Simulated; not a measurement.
The numbers below are computed, except where a source is named.
All-electron atom: Og in [Rn] 5f14 6d10 7s2 7p6 (a chosen configuration; the ground configuration is not known).

Level of theory: scalar-relativistic Kohn-Sham, LDA (Slater exchange, Perdew-Wang correlation), spin-polarised, spherical densities, point nucleus (a radial shooting solver on a logarithmic mesh with Libxc functionals).

Energy parts (eV):
| part | energy |
|---|---|
| total | -1482074.57 |
| kinetic | 2152014.21 |
| electron-nucleus | -4126973.06 |
| Hartree | 512872.83 |
| exchange-correlation | -19988.55 |

Orbitals (lengths in bohr, moments of r in powers of bohr; r(90%) holds 90 % of the orbital's charge):
| orbital | occ. | eigenvalue (eV) | r(90%) | <r> |
|---|---|---|---|---|
| 1s | 2 | -225883.4 | 0.0168 | 0.008648 |
| 2s | 2 | -47380.44 | 0.0584 | 0.03657 |
| 2p | 6 | -33514.01 | 0.0640 | 0.03878 |
| 3s | 2 | -12858.84 | 0.143 | 0.09664 |
| 3p | 6 | -9200.548 | 0.164 | 0.1093 |
| 3d | 10 | -7336.117 | 0.157 | 0.1015 |
| 4s | 2 | -3787.155 | 0.295 | 0.2064 |
| 4p | 6 | -2611.786 | 0.344 | 0.2388 |
| 4d | 10 | -1904.931 | 0.363 | 0.2471 |
| 4f | 14 | -1278.483 | 0.353 | 0.2331 |
| 5s | 2 | -1050.686 | 0.567 | 0.4033 |
| 5p | 6 | -654.2285 | 0.675 | 0.4782 |
| 5d | 10 | -390.9394 | 0.768 | 0.5355 |
| 5f | 14 | -154.5691 | 0.909 | 0.6116 |
| 6s | 2 | -226.9251 | 1.11 | 0.7951 |
| 6p | 6 | -111.9999 | 1.41 | 1.000 |
| 6d | 10 | -36.1314 | 1.89 | 1.301 |
| 7s | 2 | -28.8766 | 2.52 | 1.770 |
| 7p | 6 | -7.2879 | 3.99 | 2.697 |

The highest occupied level is 7p at -7.288 eV. The density falls to 0.001 e/bohr^3 at r = 4.78 bohr. Summed over all electrons, <r^2> = 97.46 bohr^2, which gives a Langevin (diamagnetic) susceptibility term of -77.2 x 10^-6 cm^3/mol.

The calculation behind this took 0.56 s of wall time on one thread (processor not recorded).
